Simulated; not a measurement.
Reactions of CdFH3OSi (`[F][Cd][O][SiH3]`).

Program: an electronic-structure code. Geometries: PBE0-D4/def2-TZVP. ΔE: electronic, gas phase. CBS: MP2 limit from def2 TZ/QZ plus the TZ coupled-cluster correction, frozen cores. This one scheme is used for every species. Functionals use def2-TZVPP. B3LYP here is the variant with VWN-RPA as its local correlation; programs differ in this. Elements past krypton have def2 core potentials. For Cd, Ge, Mg, Se, Sn outer-core shells are correlated without core-valence functions, which leaves a few kJ/mol of doubt a bond. Scalar relativity is left out up to krypton. One conformer a species, not always the lowest.

| reaction | B2PLYP (kJ/mol) | HF/CBS(def2) (kJ/mol) | B3LYP-D4 (kJ/mol) | r2SCAN-D4 (kJ/mol) |
| --- | --- | --- | --- | --- |
| `[F][Cd][O][SiH3]` + `C[S][Mg][SH]` → `C[S][Cd][F]` + `[SiH3][O][Mg][SH]` | -102 | -101 | -104 | -102 |
| `[F][Cd][O][SiH3]` + `OC[SiH2]O` → `OC[SiH2]O[SiH3]` + `[OH][Cd][F]` | -3 | -2 | -9 | -4 |
| `[F][Cd][O][SiH3]` + `[OH][SnH3]` → `[SiH3][O][SnH3]` + `[OH][Cd][F]` | 0 | 3 | -2 | -1 |
| `[F][Cd][O][SiH3]` + `[CH3][AlH2]` → `[AlH2][CH2][SiH3]` + `[OH][Cd][F]` | 99 | 122 | 95 | 90 |
| `[F][Cd][O][SiH3]` + `C=C[Si](N)(O)Cl` → `[SiH3][O][Cd][Cl]` + `C=C[Si](N)(O)F` | -139 | -163 | -134 | -133 |
| `[F][Cd][O][SiH3]` + `C=C=CC` → `C=C=C[SiH3]` + `C[O][Cd][F]` | 163 | 180 | 156 | 155 |
| `[F][Cd][O][SiH3]` + H₂S → `[F][Cd][SH]` + `O[SiH3]` | -70 | -70 | -71 | -73 |
| `[F][Cd][O][SiH3]` + `OB(F)F` → `FB(F)O[SiH3]` + `[OH][Cd][F]` | 18 | 23 | 15 | 17 |
| `[F][Cd][O][SiH3]` + `O[SiH](O)N[SiH2]F` → `[OH][Cd][O][SiH3]` + `O[SiH](F)N[SiH2]F` | -18 | -9 | -12 | -13 |
| `[F][Cd][O][SiH3]` + `[GeH3][SeH]` → `[SiH3][Se][GeH3]` + `[OH][Cd][F]` | 45 | 68 | 39 | 35 |

(1) Give the CCSD(T)/CBS values in the same order. (Estimate.)

Largest T1 diagnostic: 0.018, for `C[O][Cd][F]`.

## Answers

(1) The calculation gave: -106, -6, -3, 92, -140, 167, -73, 17, -17, 35 kJ/mol.

Wall times of runs on species here (3 to 13 atoms): PBE0-D4/def2-TZVPP single point (27 runs), 0.25 to 14 s each on 2 to 4 threads, plus one NVIDIA H100 GPU for 3 of the runs; PBE0-D4/def2-TZVP vibrational analysis (22 runs), 2.9 s to 3.8 min each on 2 to 4 threads. They ran on various AMD EPYC, Arm Neoverse and Intel Xeon processors (where recorded). Some hosts and some GPUs were shared with other jobs. The program was a development build.
